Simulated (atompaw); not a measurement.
# Cutoff test, Mn, PAW (atompaw)

Mn, PAW, made with atompaw 4.2.0.5 (PBEsol, scalar-relativistic). Core [Ne], reference 3s2 3p6 3d5 4s2 4p0. Waves: 3s (bound): rc 1.50 bohr; 4s (bound): rc 1.65 bohr; 3p (bound): rc 1.20 bohr; 4p (bound, empty): rc 1.65 bohr; 3d (bound): rc 1.00 bohr; 3d channel at 4.6 Ry: rc 1.65 bohr. Local part: troulliermartins scheme with l = 3 at 0 Ry, radius 1.60 bohr. Core correction: smooth core density matched at 0.90 bohr. Augmentation charge: besselshape compensation charge, radius 1.35 bohr; PAW radius 1.65 bohr; waves and projectors: custom polynom vanderbiltortho.

The pseudo-atom Hamiltonian at the reference potential is diagonalised in spherical Bessel functions j_l(qr) that vanish at 20 bohr, with q² up to the cutoff. All-electron valence levels (Ry): 3s -6.2947, 4s -0.3767, 3p -4.0044, 4p -0.0990, 3d -0.4994.

**Question.** How do the lowest levels (Ry) of each channel move with the cutoff, and are there ghosts?

**Answer.**

```csv
cutoff (Ry),s #1,s #2,s #3,p #1,p #2,p #3,d #1,f #1,Σ f·Δε (mRy)
8,-5.4933,-0.3218,0.0108,-0.1442,0.0401,0.1495,0.0578,0.1103,27659.7
21,-6.2900,-0.3765,0.0057,-2.9813,-0.0970,0.0472,0.0577,0.1103,8933.6
45,-6.2945,-0.3767,0.0056,-4.0009,-0.0990,0.0469,-0.0525,0.1103,2255.7
70,-6.2947,-0.3767,0.0056,-4.0032,-0.0990,0.0469,-0.4767,0.1103,120.5
120,-6.2947,-0.3767,0.0056,-4.0043,-0.0990,0.0469,-0.4976,0.1103,9.2
230,-6.2947,-0.3767,0.0056,-4.0044,-0.0990,0.0469,-0.4993,0.1103,0.4
400,-6.2947,-0.3767,0.0056,-4.0044,-0.0990,0.0469,-0.4994,0.1103,0.0
```

Result: no extra level below or beside the all-electron valence levels (s, p, d, f tested); 10 mRy is reached at 120 Ry and 1 mRy at 180 Ry.

The atompaw run behind this took 5.2 s of wall time on one thread (processor not recorded).
